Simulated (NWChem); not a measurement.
System: C$_{3}$H$_{3}$FO; SMILES FC1=CCO1

NWChem input:

```
start job
memory heap 200 mb stack 900 mb global 1100 mb
geometry units angstroms noautosym nocenter noautoz
  F     -0.061415    -1.762917     0.000000
  C      0.088968    -0.457301     0.000000
  C      1.079429     0.439122     0.000000
  C     -0.035253     1.464966     0.000000
  O     -1.017618     0.339084     0.000000
  H      2.155469     0.448407     0.000000
  H     -0.177493     2.062610    -0.903676
  H     -0.177493     2.062610     0.903676
end
basis spherical
  * library def2-svp
end
dft
  xc b3lyp
  iterations 150
  mulliken
end
task dft energy
esp
  recalculate
  probe 0.07
  range 0.3
  factor 1.0
  spacing 0.02
end
task esp
```

Parts of the log:

```
             Northwest Computational Chemistry Package (NWChem) 7.3.0
             --------------------------------------------------------

                             Geometry "geometry" -> ""
                             -------------------------

 Output coordinates in angstroms (scale by  1.889725989 to convert to a.u.)

  No.       Tag          Charge          X              Y              Z
 ---- ---------------- ---------- -------------- -------------- --------------
    1 F                    9.0000    -0.06141500    -1.76291700     0.00000000
    2 C                    6.0000     0.08896800    -0.45730100     0.00000000
    3 C                    6.0000     1.07942900     0.43912200     0.00000000
    4 C                    6.0000    -0.03525300     1.46496600     0.00000000
    5 O                    8.0000    -1.01761800     0.33908400     0.00000000
    6 H                    1.0000     2.15546900     0.44840700     0.00000000
    7 H                    1.0000    -0.17749300     2.06261000    -0.90367600
    8 H                    1.0000    -0.17749300     2.06261000     0.90367600

 Effective nuclear repulsion energy (a.u.)     169.6654122428

                                 NWChem DFT Module
                                 -----------------

 Summary of "ao basis" -> "ao basis" (spherical)
 ------------------------------------------------------------------------------
       Tag                 Description            Shells   Functions and Types
 ---------------- ------------------------------  ------  ---------------------
 F                          def2-svp                 6       14   3s2p1d
 C                          def2-svp                 6       14   3s2p1d
 O                          def2-svp                 6       14   3s2p1d
 H                          def2-svp                 3        5   2s1p

            General Information
            -------------------
          SCF calculation type: DFT
          Wavefunction type:  closed shell.
          No. of atoms     :     8
          No. of electrons :    38
           Alpha electrons :    19
            Beta electrons :    19
          Charge           :     0
          Spin multiplicity:     1
          Use of symmetry is: off; symmetry adaption is: off
          Maximum number of iterations: 150
          AO basis - number of functions:    85
                     number of shells:    39
          Convergence on energy requested:  1.00D-06
          Convergence on density requested:  1.00D-05
          Convergence on gradient requested:  5.00D-04

              XC Information
              --------------
                         B3LYP Method XC Potential
                     Hartree-Fock (Exact) Exchange  0.200
                        Slater Exchange Functional  0.800 local
                    Becke 1988 Exchange Functional  0.720 non-local
              Lee-Yang-Parr Correlation Functional  0.810
                  VWN I RPA Correlation Functional  0.190 local

             Grid Information
             ----------------
          Grid used for XC integration:  medium
          Radial quadrature: Mura-Knowles
          Angular quadrature: Lebedev.
          Tag              B.-S. Rad. Rad. Pts. Rad. Cut. Ang. Pts.
          ---              ---------- --------- --------- ---------
          F                   0.50       49          10.0       434
          C                   0.70       49           8.0       434
          O                   0.60       49           9.0       434
          H                   0.35       45           9.0       434
          Grid pruning is: on
          Number of quadrature shells:   380
          Spatial weights used:  Erf1

      Superposition of Atomic Density Guess
      -------------------------------------

 Sum of atomic energies:        -288.35593385

      Non-variational initial energy
      ------------------------------

 Total energy =    -290.973045
 1-e energy   =    -731.742738
 2-e energy   =     271.104280
 HOMO         =      -0.245704
 LUMO         =       0.101043

[...]

                     NWChem Electrostatic Potential Fit Module
                     -----------------------------------------

 Atom parameters

 Number of atoms is                                    8
 Number of basis functions is                         85

 Grid parameters

 Maximum number of grid points is                  34073
 Number of grid points is                          34072
 Grid range                                     0.300000 nm
 Grid spacing                                   0.020000 nm
 Probe radius                                   0.070000 nm
 Atom radius factor                             1.000000

 Atomic radii

    1    0.100000
    6    0.147000
    8    0.136000
    9    0.128000
 FASTESP  F
  using M.O. file = ./job.movecs

    Atom              Coordinates                           Charge

                                                  ESP

    1 F    -0.006142   -0.176292    0.000000   -0.188058
    2 C     0.008897   -0.045730    0.000000    0.619342
    3 C     0.107943    0.043912    0.000000   -0.659001
    4 C    -0.003525    0.146497    0.000000    0.462921
    5 O    -0.101762    0.033908    0.000000   -0.437349
    6 H     0.215547    0.044841    0.000000    0.221477
    7 H    -0.017749    0.206261   -0.090368   -0.009743
    8 H    -0.017749    0.206261    0.090368   -0.009589
                                            ------------
                                                0.000000

 Dipole moment                                  0.826765

 Quadrupole moment Qxx                         -2.941433
                   Qyy                          2.371938
                   Qzz                          0.569495

 RMS deviation kJ/mol                           0.066306

 RRMS %                                        33.918081
```

Level: B3LYP/def2-SVP. Structure relaxed at the B3LYP/6-31G* (spherical d) level.
